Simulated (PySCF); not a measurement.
An unknown gives this computed stick spectrum. Computed with TDDFT CAM-B3LYP/def2-SVPD, vertical, gas phase, core orbitals frozen in the response in PySCF. Geometries: GFN2-xTB, one conformer each.

| state | E (eV) | f |
| --- | --- | --- |
| S1 | 4.59 | 0.014 |
| S2 | 4.71 | 0.061 |
| S3 | 5.16 | 0.0034 |
| S4 | 5.35 | 0.0004 |
| S5 | 5.41 | 0.050 |
| S6 | 6.10 | 0.0003 |
| S7 | 6.20 | 0.262 |
| S8 | 6.23 | 0.021 |

Task: Which structure fits?
A. `N#CC[C@@H]1C=CC[SiH2]1`
B. `C=C[Si@H]1C[C@@H](C#N)C1`
C. `CC1=NC(F)=C([SiH3])P=C1`

Result: C. Its S1, at 4.59 eV, is the lowest among the candidates; the nearest of the others has S1 at 6.20 eV. S1 is HOMO-1→LUMO (97%). Löwdin shares by element: HOMO carbon 70% or more (atoms not listed hold the other 30%); LUMO phosphorus 40%, carbon 29% or more, nitrogen 14% (atoms not listed hold the other 17%). At the same level the other candidates give, for their lowest levels:
- `N#CC[C@@H]1C=CC[SiH2]1`: 6.85 eV (f 0.010); 7.03 eV (f 0.129); 7.25 eV (f 0.094); 7.53 eV (f 0.005); 7.72 eV (f 0.002); T1 4.48 eV; HOMO -8.85, LUMO 0.83 eV
- `C=C[Si@H]1C[C@@H](C#N)C1`: 6.20 eV (f 0.003); 6.32 eV (f 0.176); 6.98 eV (f 0.004); 7.33 eV (f 0.023); 7.42 eV (f 0.103); T1 4.11 eV; HOMO -9.22, LUMO -0.04 eV
Triplets come from the Tamm–Dancoff approximation.

Cost: 3 timed runs behind this (TDDFT CAM-B3LYP/def2-SVPD; inputs of 16 to 17 atoms) took 85 s to 2.8 min of wall time each, on one thread of Arm Neoverse N1 or Arm Neoverse V1 (where recorded). Some hosts were shared with other jobs, which can slow a run.
